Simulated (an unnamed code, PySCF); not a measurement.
hydrogen selenide (H₂Se), singlet, at a GFN2-xTB geometry, with bond 2-1 at 1.8 times its length. Base run: CASSCF(2,4)/6-31G (PySCF).

Here is a job for PySCF.
```python
from pyscf import gto, scf, mcscf
import numpy

mol = gto.Mole()
mol.atom = '''
    Se   -0.00123714    0.05577584    0.00058697
    H    -1.81182389   -1.79246558   -0.01317826
    H     1.04918136   -0.92535370   -0.01289676
'''
mol.basis = '6-31g'
mol.verbose = 4
mol.build()

mf = scf.RHF(mol)
mf.kernel()
mc = mcscf.CASSCF(mf, 4, 2)
mc.fix_spin_(ss=0.0)
mc.kernel()
occ = numpy.linalg.eigvalsh(mc.fcisolver.make_rdm1(mc.ci, mc.ncas, mc.nelecas))[::-1]
ss = mc.fcisolver.spin_square(mc.ci, mc.ncas, mc.nelecas)[0]
print('natural occupations', occ.round(4), ' <S^2>', round(ss, 4))
```

Programs used: unnamed code, PySCF; a row that names a program was run with it.

Each row names what was changed in the base input (with any setting that the change needs).

| change | ΔE vs base (kcal/mol) | natural occupations | <S^2> of the state |
|---|---|---|---|
| base | 0.000 | 1.99 0.01 0.00 0.00 | 0.00 |
| orbitals = fixed (CASCI); correction = SC-NEVPT2 | -144.4 | 1.99 0.00 0.00 0.00 | 0.00 |
| orbitals = fixed (CASCI) | 0.457 | 1.99 0.00 0.00 0.00 | 0.00 |
| active space = 4 electrons, 5 orbitals | ___ | ___ | 0.00 |
| fix_spin_ = off | 0.000 | 1.99 0.01 0.00 0.00 | 0.00 |
| conv_tol = 1e-5 | 0.003 | 1.99 0.01 0.00 0.00 | 0.00 |
| correction = SC-NEVPT2 | -144.2 | 1.99 0.01 0.00 0.00 | 0.00 |
| start = MP2 natural orbitals | ___ | ___ | 0.00 |
| code = unnamed; correction = SC-NEVPT2, all electrons | ___ | - | - |
| code = unnamed | -46.60 | - | - |
| active space = 8 electrons, 6 orbitals | -57.62 | 2.00 2.00 1.97 1.62 0.38 0.03 | 0.00 |

Problem. Complete the blanks.

Solution. 
- active space = 4 electrons, 5 orbitals, ΔE vs base (kcal/mol): -45.34
- active space = 4 electrons, 5 orbitals, natural occupations: 2.00 1.61 0.39 0.00 0.00
- start = MP2 natural orbitals, ΔE vs base (kcal/mol): -44.56
- start = MP2 natural orbitals, natural occupations: 1.61 0.39 0.00 0.00
- code = unnamed; correction = SC-NEVPT2, all electrons, ΔE vs base (kcal/mol): -193.4

Active orbitals are taken around the Fermi level unless the row says otherwise; CASSCF can end in different local minima, and two programs can end on different orbitals. Here the base run ended on a higher solution that leaves the stretched bond uncorrelated (occupations 1.99 and 0.01); the same active space started from MP2 natural orbitals correlates that bond and lies 44.56 kcal/mol lower. Most of the drop in the larger-active-space rows and in the unnamed-code CASSCF row has the same origin. The two unnamed-code rows also carry an offset between the programs: the unnamed code's Hartree–Fock energy already lies slightly below the PySCF base CASSCF energy, so they are not a like-for-like comparison with the PySCF rows.

The unnamed code warned in this series: the state or the total is in doubt.
